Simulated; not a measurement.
Task: Species: Db. Configuration: [Rn] 5f14 6d2 7s2 7p1 (not the ground configuration). All-electron calculation, Dirac Kohn-Sham, LDA (Slater exchange, Perdew-Zunger correlation), spin-unpolarised, spherical densities, finite nucleus; open shells fill j = l - 1/2 first; Fermi nuclear charge, rms radius 5.96 fm (estimated from 0.836 A^(1/3) + 0.57 fm). Program: a radial shooting solver on a logarithmic mesh with Libxc functionals.

Spin-orbit splittings of the eigenvalues, e(l+1/2) - e(l-1/2), with zeta = 2 splitting/(2l+1) and mean radii in bohr:

shell  occ.  splitting (eV)  zeta (eV)  <r> j=l-1/2  <r> j=l+1/2
2p        6            7563       5042      0.03593      0.04810
3p        6            1801       1201       0.1112       0.1329
3d       10           331.8      132.7       0.1136       0.1197
4p        6           499.8      333.2       0.2532       0.2939
4d       10               ?          ?       0.2863       0.2976
4f       14           24.53      7.009       0.2782       0.2835
5p        6           135.9      90.62       0.5279       0.6119
5d       10           19.79      7.917       0.6597       0.6873
5f       14           3.342     0.9550       0.8886       0.9155
6p        6           22.81      15.21        1.219        1.487
6d        2           1.246     0.4983        2.300        2.519
7p        1           1.428     0.9522        3.987        5.164

Estimate the 4d splitting.

Result: 85.87 eV (zeta = 34.35 eV).

The calculation behind this needed 0.32 s of wall time on one thread (processor not recorded).
